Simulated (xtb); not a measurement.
xtb input (GFN2-xTB):

```bash
xtb mol.xyz --gfn 2 --ohess tight --chrg 0 --uhf 2
```
mol.xyz:
```
5

Ge    -0.02097695     0.02417300    -0.02188209
H     -0.61755662    -0.87774958    -1.04266278
H      0.56907268    -0.84394167     1.06290082
H     -1.07533521     0.85629006     0.53128807
H      1.09438466     0.83524229    -0.58943299
```

Output:

```
-----------------------------------------------------------
     |                   =====================                   |
     |                           x T B                           |
     |                   =====================                   |
     |                         S. Grimme                         |
     |          Mulliken Center for Theoretical Chemistry        |
     |                    University of Bonn                     |
      -----------------------------------------------------------

   xtb is free software: you can redistribute it and/or modify it under
   the terms of the GNU Lesser General Public License as published by
   the Free Software Foundation, either version 3 of the License, or
   (at your option) any later version.

   xtb is distributed in the hope that it will be useful,
   but WITHOUT ANY WARRANTY; without even the implied warranty of
   MERCHANTABILITY or FITNESS FOR A PARTICULAR PURPOSE.  See the
   GNU Lesser General Public License for more details.

   Cite this work as:
   * C. Bannwarth, E. Caldeweyher, S. Ehlert, A. Hansen, P. Pracht,
     J. Seibert, S. Spicher, S. Grimme, WIREs Comput. Mol. Sci., 2020, 11,
     e01493. DOI: 10.1002/wcms.1493

   for GFN2-xTB:
   * C. Bannwarth, S. Ehlert and S. Grimme., J. Chem. Theory Comput., 2019,
     15, 1652-1671. DOI: 10.1021/acs.jctc.8b01176
   for GFN1-xTB:
   * S. Grimme, C. Bannwarth, P. Shushkov, J. Chem. Theory Comput., 2017,
     13, 1989-2009. DOI: 10.1021/acs.jctc.7b00118
   for GFN0-xTB:
   * P. Pracht, E. Caldeweyher, S. Ehlert, S. Grimme, ChemRxiv, 2019, preprint.
     DOI: 10.26434/chemrxiv.8326202.v1
   for GFN-FF:
   * S. Spicher and S. Grimme, Angew. Chem. Int. Ed., 2020, 59, 15665-15673.
     DOI: 10.1002/anie.202004239

   for ALPB and GBSA implicit solvation:
   * S. Ehlert, M. Stahn, S. Spicher, S. Grimme, J. Chem. Theory Comput.,
     2021, 17, 4250-4261. DOI: 10.1021/acs.jctc.1c00471

   for ddCOSMO and CPCM-X implicit solvation:
   * M. Stahn, S. Ehlert, S. Grimme, J. Phys. Chem. A,
     2023, XX, XXXX-XXXX. DOI: 10.1021/acs.jpca.3c04382

   for DFT-D4:
   * E. Caldeweyher, C. Bannwarth and S. Grimme, J. Chem. Phys., 2017,
     147, 034112. DOI: 10.1063/1.4993215
   * E. Caldeweyher, S. Ehlert, A. Hansen, H. Neugebauer, S. Spicher,
     C. Bannwarth and S. Grimme, J. Chem. Phys., 2019, 150, 154122.
     DOI: 10.1063/1.5090222
   * E. Caldeweyher, J.-M. Mewes, S. Ehlert and S. Grimme, Phys. Chem. Chem. Phys.
     2020, 22, 8499-8512. DOI: 10.1039/D0CP00502A

   for sTDA-xTB:
   * S. Grimme and C. Bannwarth, J. Chem. Phys., 2016, 145, 054103.
     DOI: 10.1063/1.4959605

   in the mass-spec context:
   * V. Asgeirsson, C. Bauer and S. Grimme, Chem. Sci., 2017, 8, 4879.
[...]
 q only:        0.016       0.002      -0.095
   full:       -0.052       0.077      -0.133       0.413
molecular quadrupole (traceless):
                xx          xy          yy          xz          yz          zz
 q only:       -0.207       0.472      -0.287      -0.240       0.193       0.495
  q+dip:       -0.166       0.216      -0.156       0.017      -0.062       0.322
   full:       -0.548       1.081      -0.770      -0.662       0.496       1.318

           -------------------------------------------------
          |                Geometry Summary                 |
           -------------------------------------------------

      molecular mass/u    :       76.6593132
   center of mass at/Å    :        0.0061832       0.0706736      -0.4825509
  moments of inertia/u·Å² :        0.4927585E+01   0.8050056E+01   0.9887449E+01
rotational constants/cm⁻¹ :        0.3421074E+01   0.2094101E+01   0.1704953E+01

 * 2 selected distances

     #   Z          #   Z                                           value/Å
     1  32 Ge       2   1 H                                       1.5656427 (max)
     1  32 Ge       5   1 H                                       1.5656286 (min)

 * 1 distinct bonds (by element types)

   Z      Z             #   av. dist./Å        max./Å        min./Å
   1 H   32 Ge          2     1.5656356     1.5656427     1.5656286

           -------------------------------------------------
          |               Frequency Printout                |
           -------------------------------------------------
 projected vibrational frequencies (cm⁻¹)
eigval :       -0.00    -0.00    -0.00    -0.00    -0.00     0.00
eigval :      338.86   424.00   543.41   750.99   911.02   919.29
eigval :     1242.87  1425.33  1591.91
 reduced masses (amu)
   1:  4.49   2:  2.23   3: 53.88   4: 69.10   5: 66.27   6: 15.43   7:  2.96   8:  2.41
   9:  2.04  10:  3.91  11:  1.18  12:  1.11  13:  1.35  14:  1.49  15:  2.13
 IR intensities (km·mol⁻¹)
   1:  0.84   2:  0.20   3:  0.18   4:  0.01   5:  0.02   6:  0.57   7: 27.52   8:  1.22
   9: 54.16  10:245.43  11: 68.99  12: 32.68  13:175.27  14:162.21  15:466.83
 Raman intensities (Ä⁴*amu⁻¹)
   1:  0.00   2:  0.00   3:  0.00   4:  0.00   5:  0.00   6:  0.00   7:  0.00   8:  0.00
   9:  0.00  10:  0.00  11:  0.00  12:  0.00  13:  0.00  14:  0.00  15:  0.00
 output can be read by thermo (or use thermo option).
 writing <g98.out> molden fake output.
 recommended (thermochemical) frequency scaling factor: 1.0
           -------------------------------------------------
          |             Thermodynamic Functions             |
           -------------------------------------------------

cs  symmetry found (for desy threshold:  0.10E+00) used in thermo

          ...................................................
          :                      SETUP                      :
          :.................................................:
          :  # frequencies                           9      :
          :  # imaginary freq.                       0      :
          :  linear?                             false      :
          :  only rotor calc.                    false      :
          :  symmetry                               cs      :
          :  rotational number                       1      :
          :  scaling factor                  1.0000000      :
          :  rotor cutoff                   50.0000000 cm⁻¹ :
Note: The following floating-point exceptions are signalling: IEEE_DENORMAL
normal termination of xtb
          :  imag. cutoff                  -20.0000000 cm⁻¹ :
          :.................................................:

    mode    ω/cm⁻¹     T·S(HO)/kcal·mol⁻¹    T·S(FR)/kcal·mol⁻¹   T·S(vib)
   ------------------------------------------------------------------------
   ------------------------------------------------------------------------

   temp. (K)  partition function   enthalpy   heat capacity  entropy
                                   cal/mol     cal/K/mol   cal/K/mol   J/K/mol
 298.15  VIB   1.63                  674.174      6.194      3.227
         ROT  0.151E+04              888.752      2.981     17.531
         INT  0.246E+04             1562.927      9.175     20.758
         TR   0.649E+27             1481.254      4.968     38.908
         TOT                        3044.1806    14.1428    59.6664   249.6441

       T/K    H(0)-H(T)+PV         H(T)/Eh          T*S/Eh         G(T)/Eh
   ------------------------------------------------------------------------
    298.15    0.485121E-02    0.234130E-01    0.283494E-01   -0.493641E-02
   ------------------------------------------------------------------------

         :::::::::::::::::::::::::::::::::::::::::::::::::::::
         ::                  THERMODYNAMIC                  ::
         :::::::::::::::::::::::::::::::::::::::::::::::::::::
         :: total free energy          -3.807759169204 Eh   ::
         ::.................................................::
         :: total energy               -3.802822756139 Eh   ::
         :: zero point energy           0.018561800566 Eh   ::
         :: G(RRHO) w/o ZPVE           -0.023498213631 Eh   ::
         :: G(RRHO) contrib.           -0.004936413065 Eh   ::
         :::::::::::::::::::::::::::::::::::::::::::::::::::::

optimized geometry written to: xtbopt.xyz

           -------------------------------------------------
          | TOTAL ENERGY               -3.802822756139 Eh   |
          | TOTAL ENTHALPY             -3.779409745068 Eh   |
          | TOTAL FREE ENERGY          -3.807759169204 Eh   |
          | GRADIENT NORM               0.000014792531 Eh/α |
          | HOMO-LUMO GAP               5.889556262233 eV   |
           -------------------------------------------------

------------------------------------------------------------------------
------------------------------------------------------------------------
 total:
 SCF:
 ANC optimizer:
 analytical hessian:
```
